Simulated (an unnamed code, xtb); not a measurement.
Pulling on the Cd1–H2 bond in CdFH (SMILES [F][CdH]) (multiplicity 1 held, fragments rigid). Energies count from the point at 1.635 Å.
Geometry at that point (charge 0, multiplicity 1):
```xyz
3

Cd     0.000     0.000    -0.275
H      0.000     0.000    -1.910
F      0.000     0.000     1.678
```

```csv
level,energy at R = 5.232 Å (kJ/mol),cost
GFN2-xTB,363.8,-
R-HF/def2-SVP,599.2,-
U-HF/def2-SVP,215.0,-
R-MP2/def2-SVP,435.1,-
U-MP2/def2-SVP,286.6,-
R-SCS-MP2/def2-SVP,394.3,-
U-SCS-MP2/def2-SVP,294.5,-
R-CCSD/def2-SVP,337.5,-
U-CCSD/def2-SVP,296.0,-
R-CCSD(T)/def2-SVP,263.3,-
U-CCSD(T)/def2-SVP,298.4,-
R-CCSDT/def2-SVP,300.7,-
R-CCSDT(Q)/def2-SVP,294.0,-
"CASSCF(2,2)/def2-SVP",258.8,-
"SC-NEVPT2 on CASSCF(2,2)/def2-SVP",286.0,×1
"FIC-NEVPT4(SD) on CASSCF(2,2)/def2-SVP",295.7,×1
"FIC-MRCISD on CASSCF(2,2)/def2-SVP",292.5,-
"FIC-MRCISD+Q on CASSCF(2,2)/def2-SVP",299.0,×1
```

The rows run from 215.0 (U-HF/def2-SVP) to 599.2 kJ/mol (R-HF/def2-SVP). In def2-SVP the value moves R-HF 599.2, R-MP2 435.1, R-CCSD 337.5, R-CCSD(T) 263.3, a shift of -335.9 from R-HF to R-CCSD(T). At this length R-CCSD ends too high and R-CCSD(T) too low (R-CCSDT(Q) gives 294.0 and FIC-MRCISD+Q 299.0 kJ/mol), which is a failure of these two levels on a closed-shell reference and not the bond's true energy.

R- and RO- levels are restricted; in cc, def2 and unpolarised 6-31G sets they are followed outwards from rest. U- levels take the lowest unrestricted solution at each point, which mixes spins at long bonds. Active spaces are followed from a long bond inwards. Levels need not reach the same state.

Correlated levels freeze the cores.

Doubts at one or more of the structures used: a restricted determinant that unrestricted orbitals would lower (R-HF/def2-SVP, R-MP2/def2-SVP, R-SCS-MP2/def2-SVP, R-CCSD/def2-SVP, R-CCSD(T)/def2-SVP, R-CCSDT/def2-SVP, R-CCSDT(Q)/def2-SVP); a spin-contaminated determinant (U-HF/def2-SVP, U-MP2/def2-SVP, U-SCS-MP2/def2-SVP, U-CCSD/def2-SVP, U-CCSD(T)/def2-SVP); other coupled-cluster roots lie near (R-CCSD/def2-SVP, R-CCSD(T)/def2-SVP, R-CCSDT/def2-SVP, R-CCSDT(Q)/def2-SVP); T1 above 0.05 (R-CCSD/def2-SVP, R-CCSD(T)/def2-SVP, R-CCSDT/def2-SVP, R-CCSDT(Q)/def2-SVP).

Codes used: the unnamed code with Gaussian orbitals; xtb for the GFN methods. Values without a source in brackets are computed. In def2 rows elements past Kr take small-core potentials, without spin–orbit coupling. The GFN methods have no spin term and hold the electronic entropy of 300 K.

Costs are rough ratios of core time to SC-NEVPT2 on CASSCF(2,2)/def2-SVP (about 4 s over the structures, on one shared machine); a dash marks a level with no comparable run of its own.
